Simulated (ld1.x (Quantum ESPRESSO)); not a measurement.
Plane-wave convergence, PAW potential for titanium (Ti)

titanium (Ti), PAW, made with ld1.x (Quantum ESPRESSO) 7.5 (PBEsol, scalar-relativistic). Core [Ar], reference 3d2 4s1.75 4p0.25. Waves: 4s (bound): rcut 3.25, rcutus 3.55 bohr; 4s channel at 0.15 Ry: rcut 3.25, rcutus 3.55 bohr; 4p (bound): rcut 3.60, rcutus 3.90 bohr; 4p channel at 1.7 Ry: rcut 3.60, rcutus 3.90 bohr; 3d (bound): rcut 1.70, rcutus 2.00 bohr; 3d channel at 0.3 Ry: rcut 1.70, rcutus 2.00 bohr. Local part: all-electron potential smoothed inside 3.45 bohr (lloc = -1). Core correction: a·sin(br)/r model core, default radius (core density twice the valence density). Augmentation charge: PSQ, radius 1.85 bohr.

The pseudo-atom Hamiltonian at the reference potential is diagonalised in spherical Bessel functions j_l(qr) that vanish at 20 bohr, with q² up to the cutoff. All-electron valence levels (Ry): 4s -0.3440, 4p -0.1190, 3d -0.3377.

Question: How do the lowest levels (Ry) of each channel move with the cutoff, and are there ghosts?

Answer:

```csv
cutoff (Ry),s #1,s #2,p #1,p #2,d #1,d #2,f #1,f #2,Σ f·Δε (mRy)
8,-0.3440,-0.0059,-0.1190,0.0339,-0.0196,0.0604,0.0957,0.2160,636.1
12,-0.3440,-0.0059,-0.1190,0.0339,-0.1881,0.0455,0.0957,0.2160,299.2
18,-0.3440,-0.0059,-0.1190,0.0339,-0.3177,0.0423,0.0957,0.2160,39.8
21,-0.3440,-0.0059,-0.1190,0.0339,-0.3317,0.0421,0.0957,0.2160,12.0
30,-0.3440,-0.0059,-0.1190,0.0339,-0.3373,0.0419,0.0957,0.2160,0.8
40,-0.3440,-0.0059,-0.1190,0.0339,-0.3375,0.0419,0.0957,0.2160,0.3
400,-0.3440,-0.0059,-0.1190,0.0339,-0.3377,0.0419,0.0957,0.2160,0.0
```

Result: no extra level below or beside the all-electron valence levels (s, p, d, f tested); 10 mRy is reached at 25 Ry and 1 mRy at 30 Ry.

Test run stopped at test 4 of 7 (negative rho).

Time and hardware: the run behind this needed 1.8 s of wall time on one thread (processor not recorded).
